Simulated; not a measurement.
All-electron atom: the gold ion Au4+ in [Kr] 4d10 4f14 5s2 5p5 5d8 (not the ground configuration). Calculated with a radial shooting solver on a logarithmic mesh with Libxc functionals: Dirac Kohn-Sham, B86b exchange with PBE correlation, spin-unpolarised, spherical densities, point nucleus; open shells are shared between the two j in proportion to 2j + 1.

Normalised radial functions P(r) = r R(r) (large component), r in bohr:

```
   r/bohr * 5s1/2 (the largest magnitude, 1.25, reaches the edge; | marks zero)
 0.001551                             | *
 0.002086                             |  *
 0.002827                             |   *
   0.0038                             |   *
  0.00511                             |    *
  0.00687                             |    *
  0.00931                             |   *
  0.01252                             |  *
  0.01683                             |*
  0.02281                            *|
  0.03067                        *    |
  0.04123                      *      |
  0.05588                       *     |
  0.07512                            *|
    0.101                             |     *
   0.1358                             |         *
    0.184                             |    *
   0.2474                     *       |
   0.3327              *              |
   0.4508                         *   |
   0.6061                             |               *
    0.815                             |                          *
    1.104                             |                     *
    1.485                             |         *
    1.996                             |  *
    2.684                             *
    3.638                             *
    4.891                             *
    6.576                             *
```

5s1/2: eigenvalue -162.32 eV, 4 radial nodes at r = 0.0198, 0.0797, 0.206, 0.479 bohr, <r> = 0.919 bohr, 90 % of the charge inside 1.31 bohr.

Cost: the run behind this needed 0.24 s on one thread of Arm Neoverse N1. The host was shared with other jobs.
